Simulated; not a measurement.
The same ligand exchange along the group B, Al, In.

Computed with an electronic-structure code on PBE0-D4/def2-TZVP structures; ΔE is electronic, products minus reactants. CCSD(T)/CBS adds triple-zeta CCSD(T) − MP2 to the extrapolated MP2 energy (def2 sets, frozen cores). This one scheme is used for every species. DFT in def2-TZVPP. def2 core potentials past Kr. For In outer-core shells are correlated without core-valence functions, which leaves a few kJ/mol of doubt a bond. One conformer a species, not always the lowest.

```tsv
reaction	ωB97M-V (kJ/mol)	PBE-D4 (kJ/mol)
`CCBO` + NH₃ → `NBO` + `CC`	-120	-118
`C[CH2][AlH][OH]` + NH₃ → `[NH2][AlH][OH]` + `CC`	-106	-100
`C[CH2][InH][OH]` + NH₃ → `[NH2][InH][OH]` + `CC`	-40	-36
```

(1) Give the CCSD(T)/CBS values in the same order. (An estimate is asked.)

Largest T1 diagnostic: 0.016, for `[NH2][InH][OH]`.

Answers

(1) The program gave: -117, -108, -40 kJ/mol.

Wall-clock times of runs on species here: PBE0-D4/def2-TZVP vibrational analysis (8 runs), 7.5 s to 4 min each. They ran on 2 to 4 threads of AMD EPYC 7R13 or Intel Xeon Platinum 8559C (where recorded). Some shared hosts; development build.
